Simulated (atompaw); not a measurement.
# Pseudopotential generation for Cf: PAW (atompaw), PBE, scalar-relativistic.

* Element: Cf (Z = 98)
* Generator: atompaw 4.2.0.5
* Type: PAW
* Functional: PBE
* Relativity: scalar-relativistic
* Frozen core: [Xe] 4f14 5d10
* Valence charge: 20
* Reference configuration: 5f10 6s2 6p6 6d0 7s2 7p0
* Partial waves: 6s (bound): rc 1.95 bohr; 7s (bound): rc 2.90 bohr; 6p (bound): rc 2.55 bohr; 7p (bound, empty): rc 2.90 bohr; 6d (bound, empty): rc 2.90 bohr; 6d channel at 2.25 Ry: rc 2.90 bohr; 5f (bound): rc 1.15 bohr; 5f channel at 0.05 Ry: rc 1.15 bohr
* Local potential: bessel scheme, radius 2.60 bohr
* Core correction: smooth core density matched at 2.48 bohr
* Augmentation charge: sinc compensation charge, radius 2.45 bohr; PAW radius 2.90 bohr; waves and projectors: custom rrkj vanderbiltortho

Poles of the logarithmic derivatives, all-electron (AE) and pseudo (PS). s: poles at -4.1, 2.4 (AE) and -4.1, 2.0 (PS) Ry. p: poles at -1.6, 4.4 (AE) and -1.6, 3.4 (PS) Ry. d: poles at 1.0 (AE) and 1.0 (PS) Ry. f: poles at -0.2, 4.2 (AE) and -0.2, 4.3 (PS) Ry. Test radius 2.90 bohr.

* Cutoffs needed: 160 Ry and 230 Ry (the cutoffs (Ry, on a coarse ladder) from which the occupation-weighted sum of valence levels, in a spherical-Bessel basis at the reference potential, stays within 10 and 1 mRy of its value at 400 Ry)
* Ghost test: no extra level below or beside the all-electron valence levels (s, p, d, f tested) (spherical-Bessel basis up to 400 Ry, 20 bohr box)
* Lowest eigenvalue of the overlap operator: 0.09 (p channel)
* Overlap eigenvalues printed by atompaw (projector basis): 0.109, 0.122, 0.208, 0.479, 13.7, 18.1, 36.6, 119
* Share of each valence orbital outside the PAW sphere: 6s 0 %, 7s 76 %, 6p 3 %, 7p 96 %, 6d 63 %, 5f 2 %

Cost: the atompaw run behind this took 15 s (wall time) on one thread (processor not recorded).
